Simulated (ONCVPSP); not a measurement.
# Pd (Z = 46) ONCV: all-electron and pseudo phase curves

- Element: Pd
- Generator: ONCVPSP 4.0.1
- Type: optimised norm-conserving Vanderbilt (ONCV)
- Functional: PBE
- Relativity: scalar-relativistic
- Frozen core: [Ar] 3d10
- Valence charge: 18
- Reference configuration: 4s2 4p6 4d9 (charge +1)
- Partial waves: 4s: rc 1.60 bohr, ncon 4, nbas 7, qcut 9.7 1/bohr, 2 projectors, debl 0.3 Ha; 4p: rc 1.35 bohr, ncon 4, nbas 7, qcut 8.8 1/bohr, 2 projectors, debl 1.9 Ha; 4d: rc 1.90 bohr, ncon 4, nbas 8, qcut 8.7 1/bohr, 2 projectors, debl 3.7 Ha
- Local potential: polynomial inside 1.20 bohr (lpopt 5, dvloc0 0 Ha)
- Core correction: Teter function, fcfact 5.5, rcfact 1.05

In the s channel the program set the typed energies aside and used -3.553, 0.250 Ha. In the p channel the program set the typed energies aside and used -2.296, 0.250 Ha.

The phase is arctan(r·R′/R) of the radial function R(r), unwrapped; energies in Ha, scanned from -5 to 5 Ha. A pole is an energy at which the radial function vanishes at the test radius. The pseudo phase is shifted by a multiple of π to meet the all-electron one at the reference energy, and phase errors are pseudo minus all-electron; the curves can meet again beyond the range given. Levels narrower than the energy grid can be missing from the lists of poles.

```
channel  radius (bohr)  reference energy (Ha)  poles, all-electron  poles, pseudo  unbroken range about the reference energy with phases within 0.05 rad  phase error 1 Ha above the reference energy (rad)
      s           1.63                  -3.55                -3.20          -3.20                                                        the whole range                                             -0.000
      p           1.37                  -2.30                -0.78          -0.78                                                        the whole range                                             -0.000
      d           1.92                  -0.54                 0.00           0.00                                                        the whole range                                             +0.000
```

Phases in the p channel:

```
E (Ha)  all-electron  pseudo
 -4.96         1.005   1.005
 -4.72         0.940   0.940
 -4.48         0.854   0.854
 -4.24         0.736   0.736
 -4.00         0.570   0.570
 -3.76         0.333   0.333
 -3.52         0.014   0.014
 -3.28        -0.350  -0.350
 -3.04        -0.679  -0.679
 -2.80        -0.927  -0.927
 -2.56        -1.102  -1.102
 -2.32        -1.226  -1.226
 -2.08        -1.318  -1.318
 -1.84        -1.387  -1.387
 -1.60        -1.442  -1.442
 -1.36        -1.487  -1.487
 -1.12        -1.525  -1.525
 -0.88        -1.558  -1.558
 -0.64        -1.587  -1.587
 -0.40        -1.613  -1.613
 -0.16        -1.638  -1.638
  0.08        -1.661  -1.661
  0.32        -1.684  -1.684
  0.56        -1.706  -1.706
  0.80        -1.729  -1.729
  1.04        -1.752  -1.752
  1.28        -1.777  -1.777
  1.52        -1.803  -1.803
  1.76        -1.831  -1.831
  2.00        -1.863  -1.863
  2.24        -1.898  -1.898
  2.48        -1.939  -1.939
  2.72        -1.987  -1.987
  2.96        -2.044  -2.045
  3.20        -2.114  -2.116
  3.44        -2.203  -2.206
  3.68        -2.316  -2.321
  3.92        -2.463  -2.470
  4.16        -2.653  -2.664
  4.40        -2.890  -2.906
  4.64        -3.160  -3.181
  4.88        -3.429  -3.452
```

Timing: the ONCVPSP run behind this took 4.2 s of wall time on one thread (processor not recorded).
